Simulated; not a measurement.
All-electron atom: No in [Rn] 5f14 7s1 6d1 (not the ground configuration). All-electron calculation, scalar-relativistic Kohn-Sham, LDA (Slater exchange, Perdew-Wang correlation), spin-unpolarised, spherical densities, point nucleus. Program: a radial shooting solver on a logarithmic mesh with Libxc functionals.

Local quantities along the radius. ELF = 1/(1 + alpha^2) is the electron localisation function; alpha = (tau - tau_W)/tau_unif compares the Pauli kinetic energy density with that of the uniform gas; s = |grad rho|/(2 (3 pi^2)^(1/3) rho^(4/3)) is the reduced gradient; -r V(r) is the screened charge that the Kohn-Sham potential presents (atomic units); r v_xc is r times the local exchange-correlation potential (hartree bohr). tau is taken from the large components.

r (bohr)     ELF    alpha       s  -r V(r)   r v_xc
0.000689   1.000  0.01516   1.169    101.5  -0.1107
0.0009719  1.000  0.01855  0.9802    101.2  -0.1418
0.00136    0.999  0.02360  0.8493    100.9  -0.1792
0.001918   0.999  0.03206  0.7599    100.5  -0.2252
0.002685   0.998  0.04682  0.7104    99.91  -0.2771
0.003757   0.994  0.07584  0.6950    99.09  -0.3339
0.005299   0.980   0.1425  0.7127    97.97  -0.3923
0.007415   0.914   0.3066  0.7528    96.50  -0.4430
0.01038    0.659   0.7186  0.7631    94.58  -0.4837
0.01464    0.356    1.345  0.5990    91.99  -0.5300
0.02048    0.421    1.172  0.3326    88.74  -0.6195
0.02889    0.699   0.6570  0.3023    84.51  -0.7567
0.04043    0.714   0.6333  0.4297    79.38  -0.8620
0.05657    0.404    1.214  0.4385    73.17  -0.9085
0.0798     0.478    1.045  0.2012    65.66   -1.042
0.1117     0.698   0.6581  0.3227    57.33   -1.209
0.1563     0.373    1.296  0.4015    48.29   -1.211
0.2204     0.561   0.8843  0.1634    38.68   -1.379
0.3084     0.668   0.7055  0.4228    29.66   -1.471
0.4351     0.291    1.560  0.4112    21.52   -1.302
0.6088     0.628   0.7703  0.2761    14.57   -1.427
0.852      0.516   0.9688  0.4593    8.954   -1.408
1.202      0.478    1.046  0.5265    5.079   -1.296
1.682      0.472    1.059  0.7839    2.875   -1.136
2.372      0.194    2.036   1.232    1.675  -0.8844
3.319      0.097    3.051   1.294    1.078  -0.7138
4.645      0.129    2.594   1.533   0.7753  -0.6330
6.552      0.031    5.590   2.414   0.5636  -0.5215
9.169      0.005    14.51   3.881   0.4033  -0.3940
12.83      0.001    37.03   7.684   0.2659  -0.2647
18.1       0.000    156.9   21.47   0.1371  -0.1371

On this mesh the ELF has minima near r = 0.017, 0.067, 0.19, 0.44 bohr, which separate the shells, and maxima near 0.034 (0.75), 0.11 (0.70), 0.26 (0.70), 0.61 (0.63), 1.4 (0.51), 4.6 (0.13).

Cost: the calculation behind this took 0.42 s of wall time on one thread (processor not recorded).
